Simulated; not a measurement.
A set of 12 reactions (ligand exchange), with CCSD(T)/CBS values in kJ/mol:

```
                                                            reaction      ΔE
         `[F][Hf]([F])([F])[Br]` + HI → `[F][Hf]([F])([F])[I]` + HBr    11.7
       `C=[CH][Al]([OH])[OH]` + H₂Se → `[OH][Al]([OH])[SeH]` + `C=C`  -108.0
     `C[O][GeH]([CH3])[SeH]` + HCl → `[CH3][GeH]([Cl])[SeH]` + CH₃OH   -42.2
           `C[NH][SnH2][SiH3]` + `NBF` → `FBN[SiH3]` + `C[NH][SnH3]`   -11.7
`[CH3][Zn][O][Si](C)(C)C` + H₂Te → `[CH3][Zn][TeH]` + `C[Si](C)(C)O`   -55.1
                              `[SiH]Br` + `CNC` → `CN(C)[SiH]` + HBr    -2.1
                                      `FBOCS` + HCl → `SCOBCl` + H–F    52.5
                           `CN[SiH2]CN` + PH₃ → `NC[SiH2]P` + CH₃NH₂    28.1
                 `C#C[SiH2][SiH2]C` + PH₃ → `C#C[SiH2]P` + `C[SiH3]`   -19.9
       `[NH2][In]([NH2])[Cl]` + CH₃OH → `C[O][In]([NH2])[NH2]` + HCl   100.0
        `C[SiH]1[O][Al]1[TeH]` + PH₃ → `P[TeH]` + `C[SiH]1[O][AlH]1`    93.4
                                 `FBOCS` + `CNC` → `CN(C)BF` + `OCS`     6.3
```

Isolated molecules relaxed with PBE0-D4/def2-TZVP; ΔE leaves out vibrations. CBS: MP2 limit from def2 TZ/QZ plus the TZ coupled-cluster correction, frozen cores. This one scheme is used for every species. Functionals use def2-TZVPP. B3LYP here is the variant with VWN-RPA as its local correlation; programs differ in this. def2 core potentials past Kr. For Br, Ge, Hf, I, In, Se, Sn, Te outer-core shells are correlated without core-valence functions, which leaves a few kJ/mol of doubt a bond. Scalar relativity is left out up to krypton. One conformer a species, not always the lowest.

**Question.** Give the mean, mean absolute and largest difference (level minus CCSD(T)/CBS, kJ/mol) for: PBE0-D4, B3LYP-D4, ωB97X-V, PBE, r2SCAN, PBE0, B3LYP, HF/def2-TZVPP, MP2/def2-TZVPP, SCS-MP2/def2-TZVPP, CCSD/def2-TZVPP, MP2/def2-QZVPP, HF/CBS(def2), MP2/CBS(def2). (An estimate is asked.)

**Answer.** Computed: 
| level | mean | mean absolute | largest |
| --- | --- | --- | --- |
| PBE0-D4 | 0.1 | 4.8 | 10.5 |
| B3LYP-D4 | 1.9 | 3.4 | 7.3 |
| ωB97X-V | 1.7 | 3.4 | 6.3 |
| PBE | 0.1 | 5.6 | 15.5 |
| r2SCAN | 0.9 | 2.5 | 6.5 |
| PBE0 | 0.0 | 5.9 | 11.2 |
| B3LYP | 2.3 | 4.5 | 11.7 |
| HF/def2-TZVPP | 4.1 | 12.2 | 26.2 |
| MP2/def2-TZVPP | -0.5 | 3.5 | -7.8 |
| SCS-MP2/def2-TZVPP | 0.9 | 4.1 | -10.2 |
| CCSD/def2-TZVPP | 2.7 | 3.8 | 8.5 |
| MP2/def2-QZVPP | -1.7 | 2.6 | -5.1 |
| HF/CBS(def2) | 4.0 | 12.0 | 25.0 |
| MP2/CBS(def2) | -2.5 | 3.1 | -6.2 |

The largest T1 diagnostic in the set is 0.015, for `C[O][In]([NH2])[NH2]` (customary mark 0.02).

CCSD(T)/CBS is a level of theory with its own doubt, and the functionals carry their triple-zeta basis error, so these figures describe this set and don't rank the functionals.

Wall times of runs on species here (2 to 19 atoms): PBE0-D4/def2-TZVPP single point (40 runs), 0.15 to 15 s each on 2 to 4 threads, plus one NVIDIA H100 GPU for 2 of the runs; wB97X-V/def2-TZVPP single point (40 runs), 0.4 to 19 s each on 2 to 4 threads, plus one NVIDIA H100 GPU for 2 of the runs; MP2/def2-QZVPP single point (26 runs), 4.9 to 44 s each on 2 to 4 threads, plus one NVIDIA H100 GPU for 2 of the runs; PBE0-D4/def2-TZVP vibrational analysis (31 runs), 1.2 s to 5.4 min each on 2 to 4 threads, plus one NVIDIA H100 GPU for one of the runs. They ran on various AMD EPYC, Arm Neoverse and Intel Xeon processors (where recorded). Some hosts and some GPUs were shared with other jobs. The program was a development build.
